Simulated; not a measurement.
Ideal-gas functions of BrH$_{3}$OSi$_{2}$ (`[SiH3]O[Si]Br`) at 298.15 K and 1 bar, from a frequency run at PBE0-D4/def2-TZVP.

Molar mass 155.1 g/mol, point group Cs (symmetry number 1), electronic degeneracy 1, moments of inertia 100.783, 355.143, 449.952 u Å². Harmonic wavenumbers (cm⁻¹, unscaled): 66, 79, 130, 251, 393, 609, 719, 726, 946, 955, 956, 1070, 2247, 2255, 2255.

Use S(trans) = R[1.5 ln M + 2.5 ln T − 1.1517]; rotational temperatures θ = 24.2544 K / I; S(rot) = R[ln(√π/σ · √(T³/θAθBθC)) + 1.5]; for each mode x = 1.438777 ν̃/T, S = R[x/(eˣ − 1) − ln(1 − e⁻ˣ)] and H = RT x/(eˣ − 1); 1 cm⁻¹ = 0.0119627 kJ/mol; R = 8.31446 J/(mol·K).

Q: By hand: the entropy, in J/(mol·K).

A: Translation 171.8. Rotation: θ = 0.2407, 0.0683, 0.0539 K, giving 117.5. Vibration, mode by mode: 17.86, 16.38, 12.33, 7.21, 4.14, 1.82, 1.19, 1.16, 0.49, 0.47, 0.47, 0.29, 0.00, 0.00, 0.00, in all 63.8. Electronic 0.0. Sum 353.1 J/(mol·K).

Q: By hand: H − E and G − E in kJ/mol, counted from the electronic energy.

A: Zero-point energy ½ × 13657 × 0.0119627 = 81.7; thermal vibration 9.4; translation, rotation and pV give 4 RT = 9.9. H − E = 101.0 kJ/mol, and G − E = 101.0 − 298.15 × 353.1/1000 = -4.3 kJ/mol.

Vibration gives 18 % of the entropy, 46.6 J/(mol·K) of it from the modes under 150 cm⁻¹: soft modes count most, and the harmonic formula is weakest for them. The sum counts one conformer and one mirror image; others add a mixing term.

Wall times of runs on this molecule (7 atoms): PBE0-D4/def2-TZVP relaxation, 39 s; PBE0-D4/def2-TZVP vibrational analysis, 2.3 min. They ran on 2 threads (processor not recorded). The program was a development build.
